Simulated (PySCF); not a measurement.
Be(tBu)(SH) (C4H10BeS), SMILES [SH][Be][C](C)(C)C. Atoms are numbered in the order given.

```xyz
16

Be    -0.1494     0.6652     0.2268
C      0.2302    -0.8733    -0.3669
C     -0.2182    -1.9347     0.6608
C     -0.5020    -1.1252    -1.7008
C      1.7509    -1.0007    -0.5900
H      0.0176    -2.9544     0.2967
H     -1.3058    -1.9038     0.8457
H      0.2906    -1.8160     1.6330
H     -1.5980    -1.0628    -1.5918
H     -0.2045    -0.4047    -2.4818
H     -0.2707    -2.1368    -2.0893
H      2.1250    -0.2754    -1.3325
H      2.3221    -0.8466     0.3412
H      2.0082    -2.0108    -0.9661
S     -0.5809     2.4034     0.8973
H     -1.0572     1.8991     2.0629
```

Geometry: B3LYP-D3(BJ)/def2-SVP. The values are those of a single conformer.

All values below come from PBE/def2-TZVP in PySCF.

ESP charges are fitted to the potential on shells at 1.4 to 2.0 van der Waals radii. Atomic charges (e):

```json
[
 {"atom": "Be1", "Löwdin": "-0.14", "Mulliken": "0.10", "meta-Löwdin": "1.18", "IAO": "1.36", "ESP fit": "0.17"},
 {"atom": "C2", "Löwdin": "-0.41", "Mulliken": "0.23", "meta-Löwdin": "-0.46", "IAO": "-0.55", "ESP fit": "0.72"},
 {"atom": "C3", "Löwdin": "-0.29", "Mulliken": "-0.41", "meta-Löwdin": "-0.35", "IAO": "-0.43", "ESP fit": "-0.68"},
 {"atom": "C4", "Löwdin": "-0.29", "Mulliken": "-0.41", "meta-Löwdin": "-0.35", "IAO": "-0.43", "ESP fit": "-0.45"},
 {"atom": "C5", "Löwdin": "-0.29", "Mulliken": "-0.41", "meta-Löwdin": "-0.35", "IAO": "-0.43", "ESP fit": "-0.54"},
 {"atom": "H6", "Löwdin": "0.12", "Mulliken": "0.10", "meta-Löwdin": "0.10", "IAO": "0.13", "ESP fit": "0.15"},
 {"atom": "H7", "Löwdin": "0.13", "Mulliken": "0.12", "meta-Löwdin": "0.10", "IAO": "0.13", "ESP fit": "0.13"},
 {"atom": "H8", "Löwdin": "0.13", "Mulliken": "0.12", "meta-Löwdin": "0.10", "IAO": "0.13", "ESP fit": "0.13"},
 {"atom": "H9", "Löwdin": "0.13", "Mulliken": "0.12", "meta-Löwdin": "0.11", "IAO": "0.13", "ESP fit": "0.07"},
 {"atom": "H10", "Löwdin": "0.13", "Mulliken": "0.11", "meta-Löwdin": "0.11", "IAO": "0.13", "ESP fit": "0.10"},
 {"atom": "H11", "Löwdin": "0.12", "Mulliken": "0.10", "meta-Löwdin": "0.10", "IAO": "0.12", "ESP fit": "0.08"},
 {"atom": "H12", "Löwdin": "0.13", "Mulliken": "0.11", "meta-Löwdin": "0.11", "IAO": "0.13", "ESP fit": "0.11"},
 {"atom": "H13", "Löwdin": "0.13", "Mulliken": "0.12", "meta-Löwdin": "0.11", "IAO": "0.13", "ESP fit": "0.09"},
 {"atom": "H14", "Löwdin": "0.12", "Mulliken": "0.10", "meta-Löwdin": "0.10", "IAO": "0.12", "ESP fit": "0.10"},
 {"atom": "S15", "Löwdin": "0.19", "Mulliken": "-0.26", "meta-Löwdin": "-0.72", "IAO": "-0.81", "ESP fit": "-0.34"},
 {"atom": "H16", "Löwdin": "0.08", "Mulliken": "0.15", "meta-Löwdin": "0.12", "IAO": "0.11", "ESP fit": "0.16"}
]
```
